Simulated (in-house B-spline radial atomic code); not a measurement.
Solving the quasi-particle equation for 7s up of the lawrencium ion Lr²⁺

Configuration [Rn] 5f14 7s1, highest spin, start PBE; correlation leaves out the 10 deepest shells. Computed with an all-electron radial atomic-structure program (B-spline basis): all electrons, scalar-relativistic (spin-free one-electron X2C), finite nucleus, each spin shell either full or empty, empty states to l = 9 with an (l + 1/2)⁻⁴ tail; G0W0 by contour deformation at full frequency.

RPA overbinds a lone outer s electron by self-correlation, and G0W0 tends to as well.

At the mean-field level ε = -18.533 eV the matrix elements are Σx = -11.772 eV, v_xc = -9.594 eV and Σc(ε) = -1.795 eV, and the slope of the correlation self-energy is dΣc/dω = -0.0931. The quasi-particle energy solves E = ε + Σx − v_xc + Σc(E).

Question: What does the linearised equation give?

Answer: Z = 1/(1 − dΣc/dω) = 1/1.0931 = 0.9148. The first-order shift is Σx − v_xc + Σc(ε) = -11.772 − (-9.594) + (-1.795) = -3.973 eV, so E ≈ ε + Z × shift = -18.533 + 0.9148 × (-3.973) = -22.168 eV.

Question: How does that compare with the full solution and with static screening?

Answer: Solving the equation at full frequency dependence gives E = -22.229 eV, where Σc = -1.518 eV and the weight is 0.938; the linearised value is off by 62 meV. Leaving Z out would give -22.506 eV. Static COHSEX puts -3.195 eV in place of Σc and gives -23.906 eV, 1.68 eV deeper.

The run behind this took 7.6 s (wall time) on one thread of Intel Xeon Platinum 8488C (Sapphire Rapids). The host was shared with other jobs, which can slow a run.
